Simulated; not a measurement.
The platinum ion Pt+, 77 electrons, occupied as [Xe] 4f14 5d9 (the NIST ground configuration).

All-electron calculation, scalar-relativistic Kohn-Sham, PBE, spin-unpolarised, spherical densities, finite nucleus; Fermi nuclear charge, rms radius 5.427 fm. Program: a radial shooting solver on a logarithmic mesh with Libxc functionals.

Energy parts (eV):
part                       energy
total                  -500943.72
kinetic                 558399.81
electron-nucleus      -1243975.16
Hartree                 194262.73
exchange-correlation     -9631.09

Orbitals (lengths in bohr, moments of r in powers of bohr; <r^-3> diverges for s and p1/2):
orbital,occ.,eigenvalue (eV),<r^-3>
1s,2,-78404.86,-
2s,2,-13781.35,-
2p,6,-11948.45,24240
3s,2,-3243.456,-
3p,6,-2709.386,5516
3d,10,-2129.192,690.2
4s,2,-703.3584,-
4p,6,-528.1405,1318
4d,10,-315.0317,143.6
4f,14,-78.2727,27.14
5s,2,-109.9831,-
5p,6,-64.3068,214.9
5d,9,-14.3044,11.82

The highest occupied level is 5d at -14.304 eV. The electron density at the nucleus is 2.116e+06 e/bohr^3 (large components only).

Timing: the run behind this took 0.19 s of wall time on one thread (processor not recorded).
